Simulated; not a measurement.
The numbers below are computed, except where a source is named.
Exchange energies: the exact (Fock) value of the Kohn-Sham orbitals and density-functional approximations, in hartree. Species: Li [He] 2s1; Co4+ [Ar] 3d5. Level of theory: non-relativistic Kohn-Sham, LDA (Slater exchange, Perdew-Wang correlation), spin-polarised, spherical densities, point nucleus (a radial shooting solver on a logarithmic mesh with Libxc functionals). Every spin shell is full or empty, so the densities are truly spherical. Functionals are evaluated on that one density, not self-consistently.

| functional | Li | Co4+ |
|---|---|---|
| exact | -1.75072 | -56.5562 |
| LDA | -1.5143 | -52.893 |
| B88 | -1.7487 | -56.574 |
| PBE | -1.7314 | -56.281 |
| WC | -1.6949 | -55.869 |
| B86b | -1.7475 | -56.585 |
| APBE | -1.7594 | -56.819 |
| Tao-Mo | -1.7618 | -56.279 |
| TASK | -1.7376 | -55.067 |

Timing: of two timed runs behind this, the shorter took 0.08 s of wall time and the longer 0.15 s, on one thread (processor not recorded).
